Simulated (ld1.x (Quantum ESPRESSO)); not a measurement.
Scattering properties, RRKJ potential for curium

| Quantity | Value |
| --- | --- |
| Element | curium (Cm) |
| Generator | ld1.x (Quantum ESPRESSO) 7.5 |
| Type | norm-conserving RRKJ (Kleinman–Bylander form) |
| Functional | PBEsol |
| Relativity | scalar-relativistic |
| Frozen core | [Xe] 4f14 5d10 |
| Valence charge | 18 |
| Reference configuration | 5f7 6s2 6p6 6d1 7s2 7p0 |
| Partial waves | 6p (bound): rc 2.75 bohr; 6d (bound): rc 3.45 bohr; 5f (bound): rc 1.05 bohr; 6s (bound): rc 1.65 bohr |
| Local potential | the s channel |
| Core correction | a·sin(br)/r model core inside 1.00 bohr |

Occupied shells without a wave of their own: 7s. They enter only through the test configuration that unscreens the potential, and ld1.x also counts them in the model core charge.

The phase is arctan(r·u′/u) with u = r·R(r), unwrapped; energies in Ry, scanned from -6 to 5 Ry. A pole is an energy at which the radial function vanishes at the test radius. The pseudo phase is shifted by a multiple of π to meet the all-electron one at the reference energy, and phase errors are pseudo minus all-electron; the curves can meet again beyond the range given. Levels narrower than the energy grid can be missing from the lists of poles. n/a: not evaluated, since a narrow level or a reset projector energy made the automatic matching unsafe.

Problem. For each channel, where are the poles, and over which energies does the pseudopotential scatter like the atom?

Solution.

```
channel  radius (bohr)  reference energy (Ry)  poles, all-electron  poles, pseudo  unbroken range about the reference energy with phases within 0.05 rad  phase error 1 Ry above the reference energy (rad)
      s           3.73                  -4.12                 0.62     0.52, 4.60                                                                    n/a                                                n/a
      p           3.73                  -1.91          -1.88, 1.77    -1.88, 1.59                                                             below -0.1                                             -0.002
      d           3.73                  -0.15           0.22, 3.61     0.22, 3.61                                                              below 1.6                                             +0.002
      f           3.73                  -0.50          -0.48, 2.31    -0.48, 2.32                                                              below 3.8                                             +0.000
```

ld1.x takes every shell without a wave as core, so the model core holds the 7s electrons as well and exchange and correlation see them twice. This cancels in the reference configuration, but the file is broken for other ones, and its errors say nothing about a proper core correction.

Phases in the d channel:

```tsv
E (Ry)	all-electron	pseudo
-6.00	1.460	1.460
-5.74	1.458	1.458
-5.48	1.455	1.455
-5.22	1.452	1.452
-4.96	1.449	1.449
-4.70	1.446	1.446
-4.44	1.442	1.442
-4.18	1.438	1.438
-3.92	1.433	1.433
-3.66	1.428	1.428
-3.40	1.423	1.423
-3.14	1.416	1.416
-2.88	1.409	1.409
-2.62	1.400	1.401
-2.36	1.391	1.391
-2.10	1.378	1.379
-1.84	1.363	1.363
-1.58	1.344	1.344
-1.32	1.318	1.318
-1.06	1.278	1.278
-0.80	1.209	1.210
-0.54	1.048	1.048
-0.28	0.244	0.245
-0.02	-1.299	-1.299
0.24	-1.581	-1.581
0.50	-1.699	-1.698
0.76	-1.793	-1.791
1.02	-1.911	-1.907
1.28	-2.129	-2.117
1.54	-2.711	-2.671
1.80	-3.788	-3.747
2.06	-4.279	-4.265
2.32	-4.463	-4.456
2.58	-4.557	-4.553
2.84	-4.614	-4.612
3.10	-4.655	-4.653
3.36	-4.686	-4.686
3.62	-4.713	-4.713
3.88	-4.737	-4.739
4.14	-4.761	-4.764
4.40	-4.786	-4.791
4.66	-4.815	-4.823
4.92	-4.850	-4.866
```

Time and hardware: the run behind this took 2.2 s (wall time) on one thread (processor not recorded).
